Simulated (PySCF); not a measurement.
Species: 3-nitrotoluene, C7H7NO2.
SMILES: `CC1=CC([N+](=O)[O-])=CC=C1`

Level: PBE0/pcSseg-1 in PySCF, non-relativistic, on one gas-phase PBE0-D3(BJ)/def2-SVP geometry that isn't relaxed in the solvent. The solvent is an IEF-PCM continuum (Bondi radii, 1.10 Å for H, scaled by 1.2). Only the electrostatic response of the medium enters.

| medium | total energy (Eh) | HOMO (eV) | LUMO (eV) | dipole (D) |
| --- | --- | --- | --- | --- |
| gas phase | -475.481823 | -7.794 | -2.410 | 4.926 |
| acetonitrile (ε = 35.69) | -475.491565 | -7.572 | -2.527 | 6.234 |

Question: What is E(solvent) − E(gas) in acetonitrile, in kcal/mol?

Answer: -475.491565 − (-475.481823) = -0.009742 Eh = -6.11 kcal/mol.

Question: Scale it by Onsager's factor (ε − 1)/(2ε + 1) to chloroform (ε = 4.711), and compare with the calculation.

Answer: The factor goes from 0.479 to 0.356, a ratio of 0.743, which gives -4.54 kcal/mol. The calculation gives -4.48 kcal/mol (total energy -475.488963 Eh), so the scaled value is 1.4 % too large in size.

Question: Scale the changes of the other columns the same way. What are the values in chloroform?

Answer: 
| quantity | scaled | computed | difference |
| --- | --- | --- | --- |
| HOMO (eV) | -7.629 | -7.615 | -0.014 |
| LUMO (eV) | -2.497 | -2.484 | -0.013 |
| dipole (D) | 5.898 | 5.887 | +0.011 |

Question: How does each lowering split into the polarisation term (half the interaction with the induced surface charges) and the distortion of the solute's density?

Answer: acetonitrile: -7.06 + 0.95 kcal/mol, the distortion taking back 13 % of the polarisation term; chloroform: -4.99 + 0.51 kcal/mol, the distortion taking back 10 % of the polarisation term.

The values belong to the conformer `[CH3:1][c:2]1[cH:3][cH:4][cH:5][c:6]([N+:7](=[O:8])[O-:9])[cH:10]1`: C5–C6–N7–O8 -176°.

Run times: 3 timed runs behind this (PBE0/pcSseg-1 NMR shielding; inputs of 17 atoms) took 25 to 27 s of wall time each, on one thread of Arm Neoverse V2. The hosts were shared with other jobs.
